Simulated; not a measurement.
A made-up structure of C$_{3}$H$_{5}$B, singlet:

C1  (-1.243, 1.531, -1.206)
C2  (-0.521, 0.673, -0.519)
B3  (0.228, -0.214, 0.192)
C4  (1.034, -1.236, 0.987)
H5  (0.671, 0.775, 0.577)
H6  (-1.889, 2.268, -0.726)
H7  (1.937, -1.567, 0.468)
H8  (0.397, -2.121, 1.113)
H9  (1.298, -0.890, 1.989)
(Å)

It is relaxed with PBE-D4/def2-SVP and then PBE0-D4/def2-TZVP. Atoms count as bonded within 1.22 times the sum of their covalent radii (H–H: 0.88 Å). The end point is not checked to be a true minimum.

Question: Does its bonding change? (Judge from chemistry; the calculation decides.)

Answer: By the calculation: No: no bond forms or breaks.

Where it ends: The first stage lowers the energy by 2.98 eV in 12 steps. It ends as C₃H₅B ([CH][C][BH][CH3]):
C1  (-1.395, 1.271, -0.865)
C2  (-0.468, 0.844, -0.216)
B3  (0.689, 0.310, 0.598)
C4  (0.873, -1.204, 0.903)
H5  (1.501, 1.101, 0.989)
H6  (-2.211, 1.650, -1.436)
H7  (1.726, -1.549, 0.300)
H8  (0.017, -1.833, 0.662)
H9  (1.179, -1.371, 1.940)
(Å)

Labels in which every atom is bracketed show which atoms are joined, not bond orders.

For scale, one of the runs: PBE0-D4/def2-TZVP relaxation, 154 basis functions, launched by `dft run in.yaml --threads 2 --pin off --events-out ev --progress --plain --max-ram 4352MiB`. Hardware: 2 CPU threads of an Arm Neoverse V2, shared host. Wall time about 16 s.
